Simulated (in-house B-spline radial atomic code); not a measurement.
Orbital energies and mean radii along the 52-electron series, configuration 1s2 2s2 2p6 3s2 3p6 3d10 4s2 4p6 4d10 4f5/2(6). The effective charge is n√(-2ε), a non-relativistic measure. Computed with a B-spline radial code for spherical atoms: Dirac-Hartree-Fock, jj configuration that fills j = l - 1/2 first, finite nuclei.

```json
{"ion": "Pu42+", "Z": "94", "energy of 4p1/2 (Eh)": "-109.52", "mean radius of 4p1/2 (bohr)": "0.29472", "energy of 4s1/2 (Eh)": "-115.65", "mean radius of 4s1/2 (bohr)": "0.29827", "energy of 4f5/2 (Eh)": "-74.165", "mean radius of 4f5/2 (bohr)": "0.29839", "energy of 4d5/2 (Eh)": "-85.798", "mean radius of 4d5/2 (bohr)": "0.32469", "effective charge of 4p1/2": "59.201"}
{"ion": "Am43+", "Z": "95", "energy of 4p1/2 (Eh)": "?", "mean radius of 4p1/2 (bohr)": "?", "energy of 4s1/2 (Eh)": "?", "mean radius of 4s1/2 (bohr)": "?", "energy of 4f5/2 (Eh)": "?", "mean radius of 4f5/2 (bohr)": "?", "energy of 4d5/2 (Eh)": "?", "mean radius of 4d5/2 (bohr)": "?", "effective charge of 4p1/2": "?"}
{"ion": "Cm44+", "Z": "96", "energy of 4p1/2 (Eh)": "-118.47", "mean radius of 4p1/2 (bohr)": "0.28443", "energy of 4s1/2 (Eh)": "-124.87", "mean radius of 4s1/2 (bohr)": "0.28822", "energy of 4f5/2 (Eh)": "-80.636", "mean radius of 4f5/2 (bohr)": "0.28807", "energy of 4d5/2 (Eh)": "-92.688", "mean radius of 4d5/2 (bohr)": "0.31456", "effective charge of 4p1/2": "61.572"}
{"ion": "Bk45+", "Z": "97", "energy of 4p1/2 (Eh)": "-123.11", "mean radius of 4p1/2 (bohr)": "0.27947", "energy of 4s1/2 (Eh)": "-129.64", "mean radius of 4s1/2 (bohr)": "0.28338", "energy of 4f5/2 (Eh)": "-83.968", "mean radius of 4f5/2 (bohr)": "0.28318", "energy of 4d5/2 (Eh)": "-96.23", "mean radius of 4d5/2 (bohr)": "0.30973", "effective charge of 4p1/2": "62.766"}
{"ion": "Cf46+", "Z": "98", "energy of 4p1/2 (Eh)": "?", "mean radius of 4p1/2 (bohr)": "?", "energy of 4s1/2 (Eh)": "?", "mean radius of 4s1/2 (bohr)": "?", "energy of 4f5/2 (Eh)": "?", "mean radius of 4f5/2 (bohr)": "?", "energy of 4d5/2 (Eh)": "?", "mean radius of 4d5/2 (bohr)": "?", "effective charge of 4p1/2": "?"}
{"ion": "Es47+", "Z": "99", "energy of 4p1/2 (Eh)": "-132.72", "mean radius of 4p1/2 (bohr)": "0.26991", "energy of 4s1/2 (Eh)": "-139.53", "mean radius of 4s1/2 (bohr)": "0.27402", "energy of 4f5/2 (Eh)": "-90.823", "mean radius of 4f5/2 (bohr)": "0.2739", "energy of 4d5/2 (Eh)": "-103.5", "mean radius of 4d5/2 (bohr)": "0.30049", "effective charge of 4p1/2": "65.17"}
```

(1) Fill in the row of Am43+.

(2) Fill in the row of Cf46+.

(3) How does the screening of 4p1/2 change?

## Answers

(1) energy of 4p1/2 (Eh): -113.94; mean radius of 4p1/2 (bohr): 0.28951; energy of 4s1/2 (Eh): -120.2; mean radius of 4s1/2 (bohr): 0.29319; energy of 4f5/2 (Eh): -77.369; mean radius of 4f5/2 (bohr): 0.29314; energy of 4d5/2 (Eh): -89.211; mean radius of 4d5/2 (bohr): 0.31955; effective charge of 4p1/2: 60.384.

(2) energy of 4p1/2 (Eh): -127.86; mean radius of 4p1/2 (bohr): 0.27463; energy of 4s1/2 (Eh): -134.53; mean radius of 4s1/2 (bohr): 0.27865; energy of 4f5/2 (Eh): -87.363; mean radius of 4f5/2 (bohr): 0.27846; energy of 4d5/2 (Eh): -99.835; mean radius of 4d5/2 (bohr): 0.30504; effective charge of 4p1/2: 63.965.

(3) Z less the effective charge goes from 34.80 at Z = 94 to 33.83 at Z = 99; as the effective charge is taken from the energy by the non-relativistic formula, relativistic binding enters this too.

Run times: 6 timed runs behind this took 0.41 to 0.74 s of wall time each (median 0.65 s), on one thread (processor not recorded).
